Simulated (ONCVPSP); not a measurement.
Pseudopotential generation for Ac (Z = 89): ONCV, PBE, scalar-relativistic.

ONCVPSP 4.0.1 input, shortened (lines: element, Z, core and valence counts, functional; n l f; lmax; l rc ep ncon nbas qcut; lloc lpopt rc5 dvloc0; l nproj debl; icmod fcfact rcfact), PBE, scalar-relativistic:

```
  Ac 89.00   13    4        4      upf
    1    0    2.00
    2    0    2.00
    2    1    6.00
    3    0    2.00
    3    1    6.00
    3    2   10.00
    4    0    2.00
    4    1    6.00
    4    2   10.00
    4    3   14.00
    5    0    2.00
    5    1    6.00
    5    2   10.00
    6    0    2.00
    6    1    6.00
    6    2    2.00
    7    0    1.00
    3
    0    2.15    0.00    4    8    7.10
    1    2.65    0.00    4    8    6.20
    2    4.00    0.00    4    8    3.30
    3    4.05    0.09    4    9    2.60
    4    5    1.85    4.00
    0    3    2.60
    1    1    3.50
    2    2    3.40
    3    2    2.50
    0    0.00    0.00
```

All-electron outer shells of the reference configuration (PBE, scalar-relativistic, ld1.x):

```
shell  level (eV)  outermost node (bohr)  outermost maximum (bohr)
   5d      -79.30                   0.45                      0.86
   6s      -39.77                   0.84                      1.47
   6p      -19.40                   0.95                      1.75
   7s       -3.64                   1.91                      3.81
   6d       -1.84                   1.17                      2.68
```

Question: Is a potential produced?

Answer: No. ONCVPSP 4.0.1 stopped with "ERROR pspot: first pseudo wave function has node, program will stop": the optimised pseudo-wave of the first projector has a node, so the radial equation cannot be inverted for a potential. It happened in the s channel.

The ONCVPSP run behind this lasted 0.27 s of wall time on one thread (processor not recorded).
